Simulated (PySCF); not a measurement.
**Electron correlation in Pb (lead, neutral)**

[Xe] 4f14 5d10 6s1 6p2 7s1, high-spin 5P determinant (an excited configuration). Computed with PySCF 2.14 in aug-cc-pVQZ-DK3 (10s9p7d4f2g, 118 functions), with scalar relativity by spin-free X2C-1e. Frozen: [Xe] 4f14 5d10; 4 electrons correlated.

```
  level  correlation energy (mhartree)
   CCSD                         -17.56
    (T)                          -0.30
CCSD(T)                         -17.86
```

Diagnostics: T1 = 0.011, D1 = 0.0302, largest double amplitude 0.030.

Spin-orbit coupling is strong in this species (close to jj coupling), so the high-spin LS determinant is a model state, not a physical level. The outer electron is Rydberg-like, and this basis confines it to a smaller radius and binds it less than a complete one would.

Cost of the coupled-cluster step: roughly 24 core-seconds, for 4 correlated electrons.

Iterations:

```
CC2 = 0
CCSD nocc = (np.int64(4), np.int64(0)), nmo = (79, 79)
frozen orbitals [[0, 1, 2, 3, 4, 5, 6, 7, 8, 9, 10, 11, 12, 13, 14, 15, 16, 17, 18, 19, 20, 21, 22, 23, 24, 25, 26, 27, 28, 29, 30, 31, 32, 33, 34, 35, 36, 37, 38], [0, 1, 2, 3, 4, 5, 6, 7, 8, 9, 10, 11, 12, 13, 14, 15, 16, 17, 18, 19, 20, 21, 22, 23, 24, 25, 26, 27, 28, 29, 30, 31, 32, 33, 34, 35, 36, 37, 38]]
max_cycle = 100
direct = 0
conv_tol = 1e-08
conv_tol_normt = 1e-06
diis_space = 8
diis_start_cycle = 0
Init t2, MP2 energy = -0.0126955872002161
Init E_corr(UCCSD) = -0.0126955872034742
cycle = 1  E_corr(UCCSD) = -0.0159166524506417  dE = -0.00322106525  norm(t1,t2) = 0.0328979
cycle = 2  E_corr(UCCSD) = -0.0169147333846568  dE = -0.000998080934  norm(t1,t2) = 0.014259
cycle = 3  E_corr(UCCSD) = -0.0175518682317366  dE = -0.000637134847  norm(t1,t2) = 0.00733886
cycle = 4  E_corr(UCCSD) = -0.0175113713247091  dE = 4.0496907e-05  norm(t1,t2) = 0.00294373
cycle = 5  E_corr(UCCSD) = -0.0175228307590826  dE = -1.14594344e-05  norm(t1,t2) = 0.00202592
cycle = 6  E_corr(UCCSD) = -0.0175567470219444  dE = -3.39162629e-05  norm(t1,t2) = 0.00821471
cycle = 7  E_corr(UCCSD) = -0.0175531639815485  dE = 3.5830404e-06  norm(t1,t2) = 0.000327263
cycle = 8  E_corr(UCCSD) = -0.0175567086544237  dE = -3.54467288e-06  norm(t1,t2) = 9.474e-05
cycle = 9  E_corr(UCCSD) = -0.0175547786113807  dE = 1.93004304e-06  norm(t1,t2) = 4.59348e-05
cycle = 10  E_corr(UCCSD) = -0.0175555694439845  dE = -7.90832604e-07  norm(t1,t2) = 1.36814e-05
cycle = 11  E_corr(UCCSD) = -0.0175555640281567  dE = 5.41582783e-09  norm(t1,t2) = 2.0155e-06
cycle = 12  E_corr(UCCSD) = -0.0175555488639641  dE = 1.51641926e-08  norm(t1,t2) = 6.79944e-07
cycle = 13  E_corr(UCCSD) = -0.0175555486815895  dE = 1.82374529e-10  norm(t1,t2) = 1.77363e-07
UCCSD converged
E(UCCSD) = -20877.39133843222  E_corr = -0.01755554868158952
UCCSD(T) correction = -0.000299932856258085
```

Spin-orbit coupling is strong in this species, so the high-spin LS determinant is a model state.
